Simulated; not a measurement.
Reactions of F₂H₄O₄Si₂ (`O[SiH](O)O[Si](O)(F)F`).

Program: an electronic-structure code. Geometries: PBE0-D4/def2-TZVP. ΔE: electronic, gas phase. CCSD(T)/CBS adds triple-zeta CCSD(T) − MP2 to the extrapolated MP2 energy (def2 sets, frozen cores). This one scheme is used for every species. For Ge outer-core shells are correlated without core-valence functions, which leaves a few kJ/mol of doubt a bond. Scalar relativity is left out up to krypton. One conformer a species, not always the lowest.

**Question.** Order these by ΔE at CCSD(T)/CBS, lowest first. (Estimate.)
A. `O[SiH](O)O[Si](O)(F)F` + H–F → `O[SiH](O)F` + `O[Si](O)(F)F`
B. `O[SiH](O)O[Si](O)(F)F` + `[NH2][GeH2][F]` → `O[SiH](O)O[Si](F)(F)F` + `[NH2][GeH2][OH]`
C. `O[SiH](O)O[Si](O)(F)F` + `O[SiH](S)Cl` → `O[SiH](O)S[SiH](O)Cl` + `O[Si](O)(F)F`
D. `O[SiH](O)O[Si](O)(F)F` + `C[SiH2]F` → `O[SiH](O)C[SiH2]F` + `O[Si](O)(F)F`
E. `O[SiH](O)O[Si](O)(F)F` + `O[Si](F)(F)F` → `O[SiH](O)O[Si](F)(F)F` + `O[Si](O)(F)F`

**Answer.** A (-17.0 kJ/mol), E (+5.0 kJ/mol), B (+13.1 kJ/mol), C (+67.1 kJ/mol), D (+123.2 kJ/mol).

Largest T1 diagnostic: 0.012, for `O[SiH](O)O[Si](O)(F)F`.

Wall times of runs on species here: PBE0-D4/def2-TZVP vibrational analysis (9 runs), 1.2 s to 2.1 min each. They ran on 2 to 3 threads of AMD EPYC 7R13 or Arm Neoverse V1 (where recorded), plus one NVIDIA H100 GPU for one of the runs. Some shared hosts and GPUs; development build.
